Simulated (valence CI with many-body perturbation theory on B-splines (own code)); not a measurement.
**Fl⁹¹⁺: magnetic and hyperfine properties of the levels**

Computed by valence CI with perturbative core correlation (CI+MBPT): five valence electrons over a frozen Dirac-Fock core [Ar], radial functions for each j: 7 s, 7 p, 8 d, 6 f, 4 g, 1 h, with the one-electron correlation potential Σ1 (screened to all orders), the two-electron term Σ2, the three-electron term Σ3, Breit, model QED; selected single and double excitations, second order for the rest, scaled by the run's own slope (own B-spline code, finite nucleus).

The last digits are not significant, and no measured levels were compared; by estimate large intervals hold to a few tenths of a per cent, small ones and those within an open d or f shell to about a per cent. Excitations out of the core, of the other parity, are not computed and may begin above about 455 eV (a cautious bound); beyond it only levels of the ground parity were kept, without lifetimes. Only levels of the ground parity were solved; by the run's estimate the other parity begins above the list, which can be wrong where configurations are misplaced. The start configuration was taken from a lighter ion of the sequence.

A/g_I is the dipole constant over the nuclear g factor μ/I (μ in nuclear magnetons, uniformly magnetised nucleus), B/Q the quadrupole constant per barn. Both hold the static response of the core; the bare values leave it out. Large factors of s and p1/2 electrons are usually good to 5 to 10 %; those of open d and f shells near neutrality can be off by tens of per cent, and small factors of p3/2, d and f electrons come from cancelling terms and can be off by a factor of two or in sign, in half-filled shells by more. B is blank for J = 1/2, where it vanishes, and for nearly pure S terms. Energies count from the lowest level.

Levels are named by their leading jj configuration (3d3/2^4 stands for four electrons in 3d with j = 3/2), which in mixed levels can hold well under half, so a name can repeat and another be missing. Letters in brackets count levels of one name in rising energy.

| Level | E (eV) | g | A/g_I (MHz) | A/g_I bare | B/Q (MHz/b) | B/Q bare |
| --- | --- | --- | --- | --- | --- | --- |
| (3d3/2^4 3d5/2) J=5/2 | 0.00 | 1.185 | 173000 | 180000 | 381000 | 376000 |
| (3d3/2^3 3d5/2^2) J=5/2 [a] | 518.21 | 1.279 | 90700 | 97700 | 106000 | 103000 |
| (3d3/2^3 3d5/2^2) J=11/2 | 531.84 | 1.063 | 269000 | 274000 | -98400 | -102000 |
| (3d3/2^3 3d5/2^2) J=7/2 [a] | 534.28 | 1.142 | 199000 | 204000 | 400000 | 397000 |
| (3d3/2^3 3d5/2^2) J=3/2 [a] | 540.99 | 1.066 | 276000 | 281000 | 339000 | 337000 |
| (3d3/2^3 3d5/2^2) J=9/2 | 545.56 | 1.102 | 235000 | 240000 | 431000 | 428000 |
| (3d3/2^3 3d5/2^2) J=5/2 [b] | 555.02 | 1.098 | 240000 | 245000 | -49700 | -48900 |
| (3d3/2^3 3d5/2^2) J=7/2 [b] | 561.51 | 1.034 | 294000 | 299000 | -462000 | -460000 |
| (3d3/2^3 3d5/2^2) J=1/2 | 568.11 | 1.631 | -175000 | -164000 |  |  |
| (3d3/2^3 3d5/2^2) J=3/2 [b] | 600.17 | 0.799 | 483000 | 486000 | -497000 | -495000 |

The calculation behind this took 30 s of wall time on one thread of Intel Xeon at 2.3 GHz. The host was shared with other jobs, which can slow a run.
